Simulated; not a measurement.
Input:

Input:
```yaml
crystal:
  periodic: [false, false, false]
  atoms:
    - {symbol: Hf, position_ang: [-0.01647636, -0.00475991, 0.00201099]}
    - {symbol: H, position_ang: [1.37623373, -0.20908722, 1.10508273]}
    - {symbol: H, position_ang: [-0.86820813, 1.53438564, 0.85640752]}
    - {symbol: H, position_ang: [-0.09589060, -1.81290720, -0.73873605]}
    - {symbol: H, position_ang: [0.77416286, 0.83032217, -1.36754581]}
basis:
  gaussian:
    orbitals: def2-TZVPD
hamiltonian:
  xc: {name: r2SCAN}
total_charge: 1
magnetization: {spin_polarized: true, initial_magnetization: 1}
output: {forces: true}
```

**Question.** Predict the final energy.

**Answer.** -49.96598 Eh (r2SCAN/def2-TZVPD). The basis has 79 functions.

The spin state was set by rule; other spins were not relaxed.
